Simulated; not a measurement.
Candidate structures and what became of them. F3H3Si3. Multiplicity 1 throughout.

Method: PBE0/def2-TZVP, restricted.

```json
[
 {"": "A", "start": "F[SiH](F)[Si@@H](F)[SiH]", "first stationary point": "very flat minimum", "final structure": "same bonds", "point group": "C1", "ΔE (kcal/mol)": "15.6"},
 {"": "B", "start": "F[Si][Si](F)(F)[SiH3]", "first stationary point": "very flat minimum", "final structure": "same bonds", "point group": "Cs", "ΔE (kcal/mol)": "13.1"},
 {"": "C", "start": "F[Si@H]1[SiH2][Si]1(F)F", "first stationary point": "minimum", "final structure": "same bonds", "point group": "C1", "ΔE (kcal/mol)": "0.0"},
 {"": "D", "start": "F/[SiH]=[Si](\\F)[SiH2]F", "first stationary point": "first-order saddle (Cs; mode on H; against the end: Si–Si 2.13/2.32 against 2.22/2.36 Å; sorted bond angles differing by up to 15°; F–Si–Si–Si torsions 0/180° against 38/159°)", "final structure": "same bonds", "point group": "C1", "ΔE (kcal/mol)": "20.5"},
 {"": "E", "start": "F[Si](=[SiH2])[SiH](F)F", "first stationary point": "minimum", "final structure": "same bonds", "point group": "C1", "ΔE (kcal/mol)": "10.5"},
 {"": "F", "start": "F[SiH2][Si](F)(F)[SiH]", "first stationary point": "minimum", "final structure": "same bonds", "point group": "C1", "ΔE (kcal/mol)": "20.9"},
 {"": "G", "start": "F[Si@H]1[Si@@H](F)[Si@H]1F", "first stationary point": "saddle of order 2 (C3v; mode on H/F; against the end: Si–Si 2.36 against 2.26/2.43 Å; sorted bond angles differing by up to 39°; F–Si–Si–F torsions 0° against 0/67°)", "final structure": "same bonds", "point group": "Cs", "ΔE (kcal/mol)": "7.8"}
]
```

A symmetric start tends to keep its symmetry and may stop on a saddle point; such points were followed down their imaginary modes. ΔE is the electronic energy of the final structure above the lowest one found. Bonds are judged by distance (1.2 times the sum of covalent radii, 1.32 for bridging hydrogen, 1.5 where pieces are held stiffly; atoms across a flat four-ring of two O, N, S or halogen bridges, and doubly bridged s-block atoms, are not joined). An optimiser finds the nearest stationary point, so a lower structure may exist. Each isomer stands in the conformation that its start led to.
